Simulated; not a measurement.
Job for Os(Cp)2 (C10H10Os), SMILES [Os+2].c1cc[cH-]c1.c1cc[cH-]c1 (of its parts, which are bonded in the computed structure), neutral, multiplicity 1, PBE0-D3(BJ)/def2-SVP.

Input:
```yaml
crystal:
  periodic: [false, false, false]
  atoms:
    - {symbol: Os, position_ang: [0.00000000, -0.00000000, -0.00000000]}
    - {symbol: C, position_ang: [0.57651751, 1.06531294, 1.89830718]}
    - {symbol: C, position_ang: [1.19132651, -0.21910093, 1.89830718]}
    - {symbol: C, position_ang: [0.15976277, -1.20072476, 1.89830718]}
    - {symbol: C, position_ang: [-1.09258769, -0.52298778, 1.89830719]}
    - {symbol: C, position_ang: [-0.83501910, 0.87750053, 1.89830718]}
    - {symbol: H, position_ang: [1.08753480, 2.00931166, 2.02044375]}
    - {symbol: H, position_ang: [2.24703568, -0.41339561, 2.02044375]}
    - {symbol: H, position_ang: [0.30120963, -2.26480419, 2.02044374]}
    - {symbol: H, position_ang: [-2.06087789, -0.98633037, 2.02044375]}
    - {symbol: H, position_ang: [-1.57490221, 1.65521850, 2.02044375]}
    - {symbol: C, position_ang: [0.57651749, -1.06531294, -1.89830718]}
    - {symbol: C, position_ang: [1.19132652, 0.21910092, -1.89830718]}
    - {symbol: C, position_ang: [0.15976279, 1.20072475, -1.89830718]}
    - {symbol: C, position_ang: [-1.09258768, 0.52298779, -1.89830718]}
    - {symbol: C, position_ang: [-0.83501911, -0.87750052, -1.89830718]}
    - {symbol: H, position_ang: [1.08753477, -2.00931167, -2.02044375]}
    - {symbol: H, position_ang: [2.24703568, 0.41339558, -2.02044375]}
    - {symbol: H, position_ang: [0.30120965, 2.26480419, -2.02044375]}
    - {symbol: H, position_ang: [-2.06087788, 0.98633039, -2.02044375]}
    - {symbol: H, position_ang: [-1.57490223, -1.65521849, -2.02044375]}
basis:
  gaussian:
    orbitals: def2-SVP
hamiltonian:
  xc: pbe0
  dispersion: d3bj
relax: {f_tol: 0.002, max_steps: 200}
```

It prints:

```
[...]
mean field: 1.91 GiB planned
mean field evaluation 32: about -12981.8854 eV, gradient 1.5e-5 eV
mean field -12981.88540609 eV, -477.0754892357 hartree, gradient 1.5e-5 eV, S^2 0.000000; 0 other end points of the search recorded, 0 dependent functions left out
the calculation of the forces begins
reference -12981.88544294 eV, -477.0754905900 hartree; 43, 43 occupied and 179, 179 virtual orbitals, 2541 factors
relax step   3: F+E_penalty+E_count = -12982.50556388 eV  Δ(F+E_penalty+E_count) = -1.175e-2 eV  max|allowed force component| = 7.843e-2 eV/Å  Δτ_max = 0.0136 Å  (35 SCF iters, accepted)
these checks for a lower state are left out or cut short: starts, cluster_reference, orbital_swaps, neighbouring_geometries, increment
integrals: 0.48 GiB planned
2541 factors; integrals over basis functions are off by at most 3.5e-4 eV
mean field: 1.91 GiB planned
mean field -12981.88625582 eV, -477.0755204630 hartree, gradient 1.3e-5 eV, S^2 0.000000; 0 other end points of the search recorded, 0 dependent functions left out
the calculation of the forces begins
reference -12981.88629267 eV, -477.0755218172 hartree; 43, 43 occupied and 179, 179 virtual orbitals, 2541 factors
relax step   4: F+E_penalty+E_count = -12982.50667264 eV  Δ(F+E_penalty+E_count) = -1.109e-3 eV  max|allowed force component| = 1.098e-2 eV/Å  Δτ_max = 0.0121 Å  (36 SCF iters, accepted)
these checks for a lower state are left out or cut short: starts, cluster_reference, orbital_swaps, neighbouring_geometries, increment
integrals: 0.48 GiB planned
2541 factors; integrals over basis functions are off by at most 3.5e-4 eV
mean field: 1.91 GiB planned
mean field -12981.88960116 eV, -477.0756434018 hartree, gradient 1.5e-5 eV, S^2 0.000000; 0 other end points of the search recorded, 0 dependent functions left out
the calculation of the forces begins
reference -12981.88963804 eV, -477.0756447572 hartree; 43, 43 occupied and 179, 179 virtual orbitals, 2541 factors
relax step   5: F+E_penalty+E_count = -12982.50999180 eV  Δ(F+E_penalty+E_count) = -3.319e-3 eV  max|allowed force component| = 9.503e-3 eV/Å  Δτ_max = 0.0504 Å  (34 SCF iters, accepted)
these checks for a lower state are left out or cut short: starts, cluster_reference, orbital_swaps, neighbouring_geometries, increment
integrals: 0.48 GiB planned
2541 factors; integrals over basis functions are off by at most 3.6e-4 eV
mean field: 1.91 GiB planned
mean field -12981.89091820 eV, -477.0756918021 hartree, gradient 1.4e-5 eV, S^2 0.000000; 0 other end points of the search recorded, 0 dependent functions left out
the calculation of the forces begins
reference -12981.89095527 eV, -477.0756931644 hartree; 43, 43 occupied and 179, 179 virtual orbitals, 2541 factors
relax step   6: F+E_penalty+E_count = -12982.51038268 eV  Δ(F+E_penalty+E_count) = -3.909e-4 eV  max|allowed force component| = 1.597e-1 eV/Å  Δτ_max = 0.1944 Å  (32 SCF iters, accepted)
these checks for a lower state are left out or cut short: starts, cluster_reference, orbital_swaps, neighbouring_geometries, increment
integrals: 0.48 GiB planned
2541 factors; integrals over basis functions are off by at most 3.6e-4 eV
mean field: 1.91 GiB planned
mean field evaluation 64: about -12981.8980 eV, gradient 1.3e-5 eV
mean field -12981.89800122 eV, -477.0759520982 hartree, gradient 1.3e-5 eV, S^2 0.000000; 0 other end points of the search recorded, 0 dependent functions left out
the calculation of the forces begins
reference -12981.89803820 eV, -477.0759534572 hartree; 43, 43 occupied and 179, 179 virtual orbitals, 2541 factors
relax step   7: F+E_penalty+E_count = -12982.51836504 eV  Δ(F+E_penalty+E_count) = -7.982e-3 eV  max|allowed force component| = 8.966e-2 eV/Å  Δτ_max = 0.0344 Å  (34 SCF iters, accepted)
these checks for a lower state are left out or cut short: starts, cluster_reference, orbital_swaps, neighbouring_geometries, increment
integrals: 0.48 GiB planned
2541 factors; integrals over basis functions are off by at most 3.6e-4 eV
mean field: 1.91 GiB planned
mean field -12981.89979677 eV, -477.0760180837 hartree, gradient 1.3e-5 eV, S^2 0.000000; 0 other end points of the search recorded, 0 dependent functions left out
the calculation of the forces begins
reference -12981.89983370 eV, -477.0760194407 hartree; 43, 43 occupied and 179, 179 virtual orbitals, 2541 factors
relax step   8: F+E_penalty+E_count = -12982.52048685 eV  Δ(F+E_penalty+E_count) = -2.122e-3 eV  max|allowed force component| = 1.019e-1 eV/Å  Δτ_max = 0.0371 Å  (34 SCF iters, accepted)
these checks for a lower state are left out or cut short: starts, cluster_reference, orbital_swaps, neighbouring_geometries, increment
integrals: 0.48 GiB planned
2541 factors; integrals over basis functions are off by at most 3.6e-4 eV
mean field: 1.91 GiB planned
mean field -12981.90188704 eV, -477.0760948995 hartree, gradient 1.4e-5 eV, S^2 0.000000; 0 other end points of the search recorded, 0 dependent functions left out
the calculation of the forces begins
reference -12981.90192395 eV, -477.0760962560 hartree; 43, 43 occupied and 179, 179 virtual orbitals, 2541 factors
relax step   9: F+E_penalty+E_count = -12982.52257764 eV  Δ(F+E_penalty+E_count) = -2.091e-3 eV  max|allowed force component| = 1.931e-2 eV/Å  Δτ_max = 0.0456 Å  (34 SCF iters, accepted)
these checks for a lower state are left out or cut short: starts, cluster_reference, orbital_swaps, neighbouring_geometries, increment
integrals: 0.48 GiB planned
2541 factors; integrals over basis functions are off by at most 3.7e-4 eV
mean field: 1.91 GiB planned
mean field -12981.90175429 eV, -477.0760900212 hartree, gradient 1.6e-5 eV, S^2 0.000000; 0 other end points of the search recorded, 0 dependent functions left out
the calculation of the forces begins
reference -12981.90179124 eV, -477.0760913791 hartree; 43, 43 occupied and 179, 179 virtual orbitals, 2541 factors
relax step  10: F+E_penalty+E_count = -12982.52198529 eV  Δ(F+E_penalty+E_count) = +5.923e-4 eV  max|allowed force component| = 1.012e-1 eV/Å  Δτ_max = 0.1221 Å  (33 SCF iters, rejected (line search))
these checks for a lower state are left out or cut short: starts, cluster_reference, orbital_swaps, neighbouring_geometries, increment
integrals: 0.48 GiB planned
2541 factors; integrals over basis functions are off by at most 3.7e-4 eV
mean field: 1.91 GiB planned
mean field evaluation 96: about -12981.9032 eV, gradient 1.5e-5 eV
mean field -12981.90322318 eV, -477.0761440017 hartree, gradient 1.5e-5 eV, S^2 0.000000; 0 other end points of the search recorded, 0 dependent functions left out
the calculation of the forces begins
reference -12981.90326009 eV, -477.0761453582 hartree; 43, 43 occupied and 179, 179 virtual orbitals, 2541 factors
relax step  11: F+E_penalty+E_count = -12982.52374445 eV  Δ(F+E_penalty+E_count) = -1.167e-3 eV  max|allowed force component| = 1.451e-2 eV/Å  Δτ_max = 0.0596 Å  (35 SCF iters, accepted)
these checks for a lower state are left out or cut short: starts, cluster_reference, orbital_swaps, neighbouring_geometries, increment
integrals: 0.48 GiB planned
2541 factors; integrals over basis functions are off by at most 3.7e-4 eV
mean field: 1.91 GiB planned
mean field -12981.90342575 eV, -477.0761514460 hartree, gradient 1.3e-5 eV, S^2 0.000000; 0 other end points of the search recorded, 0 dependent functions left out
the calculation of the forces begins
reference -12981.90346265 eV, -477.0761528023 hartree; 43, 43 occupied and 179, 179 virtual orbitals, 2541 factors
relax step  12: F+E_penalty+E_count = -12982.52399842 eV  Δ(F+E_penalty+E_count) = -2.540e-4 eV  max|allowed force component| = 2.065e-2 eV/Å  Δτ_max = 0.0301 Å  (35 SCF iters, accepted)
these checks for a lower state are left out or cut short: starts, cluster_reference, orbital_swaps, neighbouring_geometries, increment
integrals: 0.48 GiB planned
2541 factors; integrals over basis functions are off by at most 3.7e-4 eV
mean field: 1.91 GiB planned
mean field -12981.90344650 eV, -477.0761522087 hartree, gradient 2.3e-5 eV, S^2 0.000000; 0 other end points of the search recorded, 0 dependent functions left out
the calculation of the forces begins
reference -12981.90348340 eV, -477.0761535646 hartree; 43, 43 occupied and 179, 179 virtual orbitals, 2541 factors
relax step  13: F+E_penalty+E_count = -12982.52407952 eV  Δ(F+E_penalty+E_count) = -8.111e-5 eV  max|allowed force component| = 7.087e-3 eV/Å  Δτ_max = 0.0080 Å  (27 SCF iters, accepted)
these checks for a lower state are left out or cut short: starts, cluster_reference, orbital_swaps, neighbouring_geometries, increment
integrals: 0.48 GiB planned
2541 factors; integrals over basis functions are off by at most 3.7e-4 eV
mean field: 1.91 GiB planned
mean field -12981.90345994 eV, -477.0761527025 hartree, gradient 9.8e-6 eV, S^2 0.000000; 0 other end points of the search recorded, 0 dependent functions left out
the calculation of the forces begins
reference -12981.90349683 eV, -477.0761540584 hartree; 43, 43 occupied and 179, 179 virtual orbitals, 2541 factors
relax step  14: F+E_penalty+E_count = -12982.52408739 eV  Δ(F+E_penalty+E_count) = -7.864e-6 eV  max|allowed force component| = 1.105e-3 eV/Å  Δτ_max = 0.0026 Å  (27 SCF iters, accepted)
integrals: 0.48 GiB planned
2541 factors; integrals over basis functions are off by at most 3.7e-4 eV
mean field: 1.91 GiB planned
mean field evaluation 128: about -12981.7098 eV, gradient 6.6e-1 eV
mean field -12981.90345994 eV, -477.0761527025 hartree, gradient 9.8e-6 eV, S^2 0.000000; 1 other end points of the search recorded, 0 dependent functions left out
the calculation of the forces begins
reference -12981.90349683 eV, -477.0761540584 hartree; 43, 43 occupied and 179, 179 virtual orbitals, 2541 factors
Total energy: -12982.52412428 eV, -477.0989616965 hartree
Atom 0 at    -0.000026     0.000000     0.000000 Å, force     0.000200    -0.000000     0.000000 eV/Å
Atom 1 at     0.376712     1.159087     1.818766 Å, force    -0.000419     0.000702     0.000928 eV/Å
Atom 2 at     1.218758    -0.000091     1.818807 Å, force     0.000824     0.000491     0.000352 eV/Å
Atom 3 at     0.376535    -1.159143     1.818782 Å, force     0.000876    -0.000400     0.000697 eV/Å
Atom 4 at    -0.986051    -0.716304     1.818807 Å, force    -0.000281    -0.000762     0.000710 eV/Å
Atom 5 at    -0.985939     0.716441     1.818834 Å, force    -0.001105    -0.000004     0.000330 eV/Å
Atom 6 at     0.713054     2.194205     1.836391 Å, force     0.000235    -0.000268    -0.000488 eV/Å
Atom 7 at     2.307147    -0.000105     1.836462 Å, force    -0.000110    -0.000323    -0.000697 eV/Å
Atom 8 at     0.712850    -2.194269     1.836434 Å, force    -0.000306     0.000059    -0.000577 eV/Å
Atom 9 at    -1.866592    -1.356023     1.836478 Å, force    -0.000069     0.000361    -0.000555 eV/Å
Atom 10 at    -1.866461     1.356183     1.836539 Å, force     0.000255     0.000166    -0.000668 eV/Å
Atom 11 at     0.376712    -1.159087    -1.818766 Å, force    -0.000419    -0.000702    -0.000928 eV/Å
Atom 12 at     1.218758     0.000091    -1.818807 Å, force     0.000824    -0.000491    -0.000352 eV/Å
Atom 13 at     0.376535     1.159143    -1.818782 Å, force     0.000876     0.000400    -0.000697 eV/Å
Atom 14 at    -0.986051     0.716304    -1.818807 Å, force    -0.000281     0.000762    -0.000710 eV/Å
Atom 15 at    -0.985939    -0.716441    -1.818834 Å, force    -0.001105     0.000004    -0.000330 eV/Å
Atom 16 at     0.713054    -2.194205    -1.836391 Å, force     0.000235     0.000268     0.000488 eV/Å
Atom 17 at     2.307147     0.000105    -1.836462 Å, force    -0.000110     0.000323     0.000697 eV/Å
Atom 18 at     0.712850     2.194269    -1.836434 Å, force    -0.000306    -0.000059     0.000577 eV/Å
Atom 19 at    -1.866592     1.356023    -1.836478 Å, force    -0.000069    -0.000361     0.000555 eV/Å
Atom 20 at    -1.866461    -1.356183    -1.836539 Å, force     0.000255    -0.000166     0.000668 eV/Å
Dipole moment:     0.000026    -0.000000     0.000000 e Å
```

The calculation finished and met its thresholds.

Cost: around 9 core-minutes (rough).
